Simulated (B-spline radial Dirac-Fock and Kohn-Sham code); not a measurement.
X-ray scattering factor of Po⁴⁰⁺

System: polonium as Po⁴⁰⁺ in the configuration 1s2 2s2 2p6 3s2 3p6 3d10 4s2 4p6 4d8.

Calculated with a radial B-spline solver, using configuration-average Dirac-Fock orbitals. f₀ is the Fourier transform of the spherical electron density, S the Waller-Hartree incoherent function, and s = sin θ/λ. The electron scattering factor follows from the Mott-Bethe formula f_e = 0.023934 Å⁻¹·(Z − f₀)/s².

| s (Å⁻¹) | f₀ | S | f_e (Å) |
| --- | --- | --- | --- |
| 0 | 44.000 | 0.000 | – |
| 0.05 | 43.946 | 0.045 | 383.457 |
| 0.1 | 43.786 | 0.178 | 96.247 |
| 0.15 | 43.522 | 0.397 | 43.058 |
| 0.2 | 43.155 | 0.697 | 24.439 |
| 0.25 | 42.692 | 1.074 | 15.819 |
| 0.3 | 42.136 | 1.521 | 11.133 |
| 0.35 | 41.495 | 2.030 | 8.305 |
| 0.4 | 40.775 | 2.594 | 6.466 |
| 0.45 | 39.985 | 3.203 | 5.202 |
| 0.5 | 39.132 | 3.849 | 4.296 |
| 0.6 | 37.273 | 5.222 | 3.107 |
| 0.7 | 35.271 | 6.653 | 2.380 |
| 0.8 | 33.197 | 8.094 | 1.900 |
| 0.9 | 31.115 | 9.514 | 1.563 |
| 1 | 29.082 | 10.891 | 1.314 |
| 1.1 | 27.144 | 12.217 | 1.125 |
| 1.2 | 25.336 | 13.489 | 0.975 |
| 1.4 | 22.180 | 15.878 | 0.755 |
| 1.6 | 19.665 | 18.074 | 0.601 |
| 1.8 | 17.716 | 20.080 | 0.490 |
| 2 | 16.196 | 21.885 | 0.406 |
| 2.5 | 13.398 | 25.549 | 0.270 |
| 3 | 11.083 | 28.280 | 0.194 |
| 3.5 | 9.022 | 30.447 | 0.146 |
| 4 | 7.378 | 32.246 | 0.115 |
| 5 | 5.449 | 35.051 | 0.075 |
| 6 | 4.564 | 37.102 | 0.053 |

f₀ starts at the number of electrons, 44, and has fallen to half at s ≈ 1.41 Å⁻¹. The sum of ⟨r²⟩ over the electrons is 2.911 bohr². For an ion f_e diverges as s goes to zero, because of the net charge.
